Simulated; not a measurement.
PBE against CCSD(T) for [BaF]+. Each level is taken at its own relaxed geometries (where no basis is named, def2-TZVP with def2 ECPs; correlated levels with the program's default frozen cores; DFT functionals carry a dispersion term only where D3 is named).

The structure compared is the lowest at CCSD(T) among those that both levels reach and that pass the checks made (modes over 15 cm⁻¹, clear bonding, no singlet with degenerate open orbitals and, where defined, T1 under 0.022 for singlets or 0.03 for open shells and <S²> within 0.1 of the pure value). Its geometry at CCSD(T):

```xyz
2

Ba    -0.5244    -0.4948    -0.7630
F      0.5244     0.4948     0.7630
```
Charge +1, spin multiplicity 1.

```tsv
quantity	PBE	r2SCAN	r2SCANh	B3LYP (VWN5)	PBE0	CAM-B3LYP	MP2	CCSD(T)	PBE − CCSD(T)
mean F–Ba bond of the singlet (Å)	2.088	2.094	2.089	2.095	2.076	2.086	2.098	2.100	-0.012
highest mode of the singlet (cm⁻¹)	533	537	540	532	544	539	530	528	+6
```

Singlets are restricted at MP2, CCSD(T). Singlets are unrestricted at PBE, r2SCAN, r2SCANh, B3LYP (VWN5), PBE0, CAM-B3LYP. CCSD(T) started from a stationary point reached with r2SCANh/def2-TZVP with def2 ECPs; MP2 started from a stationary point reached with r2SCANh/def2-TZVP with def2 ECPs. Multiplicity 3 is left out (unconverged or unlike at the two levels, or too high above the lowest end found). 

CCSD(T) is a level with limits of its own, so these are differences from it and not errors. Differences are taken before rounding.
Spin–orbit coupling is left out, which matters for heavy atoms.
CCSD(T): Frozen orbitals beyond the core potentials: 1.
Bonds are judged by distance (1.2 times the sum of covalent radii, 1.32 for bridging hydrogen, 1.5 where pieces are held stiffly; atoms across a flat four-ring of two O, N, S or halogen bridges, and doubly bridged s-block atoms, are not joined).
